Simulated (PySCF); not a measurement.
**Dipole moment and polarisability of Mo(CNH)(CO)5**

Compound: Mo(CNH)(CO)5, C₆HMoNO₅ (singlet state).
Structure used (PBE0-D3(BJ)/def2-SVP), in Å, numbered top down from 1:
```
atom  x, y, z in Å
Mo1   -0.002   -0.002   -0.320
C2     0.001   -0.008    1.774
N3     0.003   -0.012    2.947
H4     0.007   -0.015    3.948
C5    -0.004    0.003   -2.357
O6    -0.004    0.005   -3.501
C7     2.045   -0.016   -0.311
O8     3.189   -0.023   -0.303
C9    -2.050    0.012   -0.305
O10   -3.193    0.021   -0.295
C11    0.012    2.046   -0.305
O12    0.019    3.189   -0.297
C13   -0.017   -2.050   -0.317
O14   -0.025   -3.193   -0.315
```

Level: CAM-B3LYP/def2-SVPD (PySCF), static field, nuclei fixed, core orbitals frozen in the response. The polarisability tensor in these axes (au):

```
x   144.87   0.00   0.01
y     0.00 144.87  -0.02
z     0.01  -0.02 155.83
```

**Question.** Diagonalise the tensor; give its mean and Δα, where Δα² is half the sum of the squared differences of the eigenvalues.

**Answer.** Principal values 144.87, 144.88 and 155.83 au; mean 148.53 au = 22.01 Å³ = 24.49 × 10⁻⁴⁰ C²·m²/J; Δα = 10.96 au (7 % of the mean).

**Question.** What is the dipole moment, and where does it point?

**Answer.** (0.01, -0.01, 4.72) D, 4.72 D in size, pointing from the negative to the positive side. Measured along this direction, the outermost atoms are O6 at the negative end and H4 at the positive end.

**Question.** Find the Langevin capture rate constant for H3+ (3.023 u) meeting this molecule (264.891 u), k = 2.342 × 10⁻⁹ cm³/s × √(α in Å³ / reduced mass in u).

**Answer.** The reduced mass is 2.99 u, so k = 6.35 × 10⁻⁹ cm³/s. The formula leaves out the permanent dipole, which adds to the capture rate.

**Question.** Molar refractivity from α?

**Answer.** Lorentz–Lorenz: R = (4π/3)N_A α = 2.5225 cm³/(mol·Å³) × 22.01 Å³ = 55.5 cm³/mol, in the limit of long wavelengths.

**Question.** What depolarisation ratio follows for Rayleigh scattering of linearly polarised light, taking the static tensor?

**Answer.** ρ = 3Δα²/(45ᾱ² + 4Δα²) = 360.3/(992703 + 480.4) = 0.000363.

Geometry: PBE0-D3(BJ)/def2-SVP; no solvent, vibrations or thermal averaging. Atoms past krypton carry effective core potentials; spin–orbit coupling is left out.

Time and hardware: the TDDFT CAM-B3LYP/def2-SVPD run behind this (14 atoms in its input) needed 17 min (wall time) on one thread of AMD EPYC, with a peak memory of 1.8 GiB. The host was shared with other jobs.
